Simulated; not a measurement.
Consider the redistribution: `[F][Zn][O][SiH3]` + `[SiH3][N]([SiH3])[GaH2]` → `[SiH3][O][ZnH]` + `F[SiH2][N]([SiH3])[GaH2]`.

Computed with an electronic-structure code on PBE0-D4/def2-TZVP structures; ΔE is electronic, products minus reactants. CBS: MP2 limit from def2 TZ/QZ plus the TZ coupled-cluster correction, frozen cores. For Ga outer-core shells are correlated without core-valence functions, which leaves a few kJ/mol of doubt a bond. Scalar relativity is left out up to krypton. One conformer a species, not always the lowest.

`[F][Zn][O][SiH3]`:

```xyz
7

F    -2.852   -2.365   -0.425
Zn   -1.364   -1.496   -0.223
O     0.170   -0.688   -0.021
Si    0.845    0.786    0.131
H     2.315    0.627    0.274
H     0.567    1.634   -1.064
H     0.319    1.502    1.328
```

`[SiH3][N]([SiH3])[GaH2]`:

```xyz
12

Si    1.389   -0.385   -0.840
N     0.008    0.110    0.087
Si   -1.476   -0.773   -0.075
Ga    0.117    1.563    1.235
H     2.544    0.487   -0.505
H     1.746   -1.801   -0.545
H     1.115   -0.288   -2.300
H    -2.514   -0.153    0.787
H    -1.947   -0.765   -1.488
H    -1.297   -2.196    0.327
H     1.499    2.282    1.301
H    -1.184    1.919    2.016
```

`[SiH3][O][ZnH]`:

Cartesian coordinates in Å:
```
Si 1.105 -0.316 0.045
O -0.297 0.452 0.287
Zn -2.022 0.670 -0.008
H 0.963 -1.791 0.228
H 2.126 0.173 1.012
H 1.623 -0.084 -1.335
H -3.497 0.896 -0.228
```

`F[SiH2][N]([SiH3])[GaH2]`:

Z-matrix (Å, degrees):
```
Si
N 1 1.709
F 1 1.602 2 111.2
H 1 1.481 2 111.1 3 -117.9
H 1 1.481 2 109.6 3 117.5
Ga 2 1.862 1 120.2 3 -96.3
Si 2 1.740 1 121.5 3 80.3
H 6 1.560 2 114.7 1 179.3
H 6 1.556 2 116.9 1 -1.2
H 7 1.487 2 109.0 1 2.1
H 7 1.487 2 111.2 1 -118.0
H 7 1.487 2 110.8 1 122.2
```

```
                   species  MP2/CBS(def2) energy (Eh)
        `[F][Zn][O][SiH3]`                -2244.31457
 `[SiH3][N]([SiH3])[GaH2]`                -2561.58027
          `[SiH3][O][ZnH]`                -2145.08082
`F[SiH2][N]([SiH3])[GaH2]`                -2660.85210
```

Task: Work out ΔE.

Result: ΔE = (-2145.08082) + (-2660.85210) − (-2244.31457) − (-2561.58027) = -0.03808 Eh = -1.04 eV. CCSD(T)/CBS gives -1.02 eV.

Largest T1 diagnostic among the species: 0.017.

From PBE to PBE0 (25 % exact exchange), in def2-TZVPP and without D4, ΔE moves by −0.04 eV.

Wall-clock times of runs on species here (7 to 12 atoms): PBE0-D4/def2-TZVPP single point (4 runs), 1.2 to 13 s each on 2 to 4 threads, plus one NVIDIA H100 GPU for one of the runs; PBE0-D4/def2-TZVP relaxation (4 runs), 20 s to 2.9 min each on 2 to 4 threads, plus one NVIDIA H100 GPU for one of the runs; CCSD(T)/def2-TZVPP single point (2 runs), 9 s to 2 min each on 2 to 4 threads, plus one NVIDIA H100 GPU for one of the runs; PBE0-D4/def2-TZVP vibrational analysis (3 runs), 38 s to 2.6 min each on 4 threads. They ran on AMD EPYC 7R13 or Intel Xeon at 2.6 GHz (where recorded). Some hosts and some GPUs were shared, and the program was a development build.
